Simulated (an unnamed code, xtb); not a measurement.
**Isomers of C2H8O2SSi in order of energy**

4 gas-phase structures of C2H8O2SSi, from a drawn sample of its isomers (lower ones may exist). Each was relaxed with GFN2-xTB; where two conformers were screened, the lower at r2SCAN-D4/def2-SVP is listed:

A. `O[SiH2]OCCS`, a singlet
B. `O[SiH](O)CCS`, a singlet
C. `CSC[SiH](O)O`, a singlet
D. `CO[Si@H](O)SC`, a singlet

Problem. Estimate their order in r2SCAN-D4/def2-SVP energy at these geometries, lowest first.

Solution. Calculated order at r2SCAN-D4/def2-SVP: D (0.0), B (7.1), C (25.3), A (86.2) kJ/mol.

Energies above the lowest of each column, in kJ/mol; the last columns are at B3LYP-D3(BJ)/def2-SVP geometries and were run for some of them only (a dash: not run or not comparable):

| structure | GFN2-xTB | HF/STO-3G | r2SCAN-D4/def2-SVP | B3LYP-D3(BJ)/def2-SVP | CCSD(T)/def2-SVP + ΔMP2/def2-TZVPP |
| --- | --- | --- | --- | --- | --- |
| D | 0.0 | 0.0 | 0.0 | 0.0 | 0.0 |
| B | 46.1 | 43.7 | 7.1 | 10.0 | 5.5 |
| C | 65.9 | 37.6 | 25.3 | 20.7 | 12.8 |
| A | 38.1 | 81.5 | 86.2 | – | – |

Every level run on D puts it lowest or level with the lowest. Flexible structures stand in one conformer each, not always the lowest. Frequencies (GFN2-xTB) were run for B, C, D alone. ΔMP2 is the change of the MP2 energy from the smaller to the larger basis.

Over these structures GFN2-xTB departs from r2SCAN-D4/def2-SVP by 31.9 kJ/mol on average once a common shift is removed. The r2SCAN-D4/def2-SVP energy: about 1.8 s on a shared host (unnamed code, xtb 6.7.1).

Hardware for the timed runs behind this: 4 threads of Arm Neoverse V1. The machines were shared with other jobs. The unnamed code was a development build.
